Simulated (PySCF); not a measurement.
The aim was a calculation of C2H3O3, charge -1, singlet, geometry from GFN2-xTB (a state made from the parent by changing its charge) (in this run its highest filled SCF level lies above zero, so its values depend strongly on the basis, on diffuse functions most of all) with PySCF with CASSCF(10,8)/STO-3G.

Input for PySCF:
```python
from pyscf import gto, scf, mcscf
import numpy

mol = gto.M(
    atom='''
C    -1.766407   -0.103226   -0.028881
O    -0.540901   -0.739508   -0.170866
C     0.668092    0.097220    0.024239
O     1.685307   -0.554349   -0.121865
O     0.465860    1.271913    0.292498
H    -1.600822    0.954895    0.213792
H    -2.348301   -0.570985    0.778870
H    -2.343119   -0.172321   -0.962953
''',
    basis='sto-3g',
    charge=-1,
    spin=0,
    verbose=3,
)

mf = scf.RHF(mol)
mf.kernel()
mc = mcscf.CASSCF(mf, 8, 10)
mc.fix_spin_(ss=0.0)
mc.max_cycle_macro = 1
mc.kernel()
occ = numpy.linalg.eigvalsh(mc.fcisolver.make_rdm1(mc.ci, mc.ncas, mc.nelecas))[::-1]
ss = mc.fcisolver.spin_square(mc.ci, mc.ncas, mc.nelecas)[0]
print('natural occupations', occ.round(4), ' <S^2>', round(ss, 4))
```

What the program printed (banner, timings and long lists left out):

```
converged SCF energy = -297.916579294105
CASSCF energy = -297.972302782480
CASCI E = -297.972302782480  E(CI) = -18.1528578366829  S^2 = 0.0000000
natural occupations [1.9980e+00 1.9928e+00 1.9914e+00 1.9810e+00 1.9295e+00 7.7300e-02
 2.9600e-02 4.0000e-04]  <S^2> 0.0
```

Question: Diagnose this run.

Answer: max_cycle_macro is too small. The CASSCF stops unconverged after one macro iteration, at -297.97230 Eh. The printed lines give no warning ("converged" refers only to the RHF step), so check `mc.converged`. Mend: leave the default.
```diff
 mc.fix_spin_(ss=0.0)
-mc.max_cycle_macro = 1
 mc.kernel()
```
The mended run converges to -298.02945 Eh.
